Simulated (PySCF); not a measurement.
# H2BClSi (charge 0, multiplicity 1)

The numbers are results of PBE0-D3(BJ)/def2-TZVP run with PySCF, not measurements. In this run the bonds changed from the drawn structure B[Si]Cl.

```
Quantity                         Value
-------------  -----------------------
HOMO                          -6.70 eV
dipole moment                   1.13 D
LUMO                          -2.98 eV
HOMO–LUMO gap                  3.72 eV
total energy              -21100.43 eV
cost           roughly 16 core-seconds
```

Bond lengths (Å): B1–Si2 1.969, B1–Cl3 2.160, B1–H4 1.198, B1–H5 1.198, Si2–Cl3 2.168. Bond angles (°): Si2–B1–Cl3 63.1, Si2–B1–H4 119.8, Si2–B1–H5 119.8, Cl3–B1–H4 105.3, Cl3–B1–H5 105.3, H4–B1–H5 120.1, B1–Si2–Cl3 62.7, B1–Cl3–Si2 54.1.
